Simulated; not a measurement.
The numbers below are computed, except where a source is named.
At LXVII, 19 electrons, occupied as [Ar] 3d1.

Code: a radial shooting solver on a logarithmic mesh with Libxc functionals. Model: Dirac Kohn-Sham, PBE, spin-unpolarised, spherical densities, finite nucleus; open shells fill j = l - 1/2 first; Fermi nuclear charge, rms radius 5.5391 fm.

Energy parts (eV):
total: -491151.00
kinetic: 599047.40
electron-nucleus: -1136422.92
Hartree: 52284.50
exchange-correlation: -6059.97

Orbitals (lengths in bohr, moments of r in powers of bohr; <r^-3> diverges for s and p1/2; r(90%) holds 90 % of the orbital's charge):
| orbital | occ. | eigenvalue (eV) | r(90%) | <r^-3> | <r^4> | <r^2> |
|---|---|---|---|---|---|---|
| 1s1/2 | 2 | -100944.9 | 0.0281 | - | 2.955e-07 | 0.0003253 |
| 2s1/2 | 2 | -22464.00 | 0.0992 | - | 0.00004009 | 0.004778 |
| 2p1/2 | 2 | -21856.67 | 0.0864 | - | 0.00002332 | 0.003337 |
| 2p3/2 | 4 | -19219.27 | 0.0983 | 27030 | 0.00003875 | 0.004467 |
| 3s1/2 | 2 | -8739.846 | 0.229 | - | 0.001157 | 0.02794 |
| 3p1/2 | 2 | -8503.757 | 0.219 | - | 0.0009610 | 0.02490 |
| 3p3/2 | 4 | -7818.104 | 0.238 | 7562 | 0.001342 | 0.02968 |
| 3d3/2 | 1 | -7495.122 | 0.209 | 1366 | 0.0007864 | 0.02167 |
| 3d5/2 | 0 | -7341.533 | 0.215 | 1099 | 0.0008679 | 0.02292 |

The highest occupied level is 3d3/2 at -7495.1 eV. For comparison, the ionisation energy in NIST's Atomic Spectra Database is 7570 eV (theoretical). In exact Kohn-Sham theory the highest level is minus the ionisation energy, but local and semilocal functionals leave it too shallow, through self-interaction and a potential that decays too fast; potentials with the right tail come closer. The electron density at the nucleus is 3.489e+06 e/bohr^3.

Beside tabulated values, note that spin-unpolarised runs miss the spin-polarisation part of the exchange energy of open shells.

The run behind this took 0.09 s of wall time on one thread (processor not recorded).
